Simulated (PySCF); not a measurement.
Es⁸²⁺: ionisation energy

Es⁸²⁺ [Ne] 3s2 3p5 [3p1/2^2 3p3/2^3, M_J = 3/2] → Es⁸³⁺ [Ne] 3s2 3p4 [3p1/2^2 3p3/2^2, M_J = 2], as a difference of total energies. Computed with PySCF 2.14 in an uncontracted even-tempered set (17 s from 35 bohr⁻², ratio 2.4; 15 p from 45 bohr⁻², ratio 2.4; 4 d from 160 bohr⁻², ratio 2.6; 4 f from 230 bohr⁻², ratio 2.6), with the two-component X2C-1e Hamiltonian. Correlated levels: 1s2 frozen; the 50 highest virtual spinors dropped. "Screened" scales the spin-orbit matrix elements by Boettger's factors to mimic the two-electron term; Breit and QED terms are absent.

```csv
method,ionisation energy (eV)
GHF (spin-free),12138.9
GMP2 (spin-free),12140.2
GHF (screened spin-orbit),11753.4
GMP2 (screened spin-orbit),11754.7
```

Breit and QED terms and the two-electron picture change are absent.

The spin-free rows relax to the high-spin LS determinant and lack the spin-orbit shift.

The labels give the starting determinants; with spin-orbit coupling the two ends relaxed to ⟨J²⟩ = 3.75, ⟨L²⟩ = 2.18, ⟨S²⟩ = 0.93 and ⟨J²⟩ = 6.00, ⟨L²⟩ = 3.45, ⟨S²⟩ = 1.49.

For comparison: 11740 ± 170 eV (theoretical estimate listed by NIST; NIST Atomic Spectra Database, ionization energies).
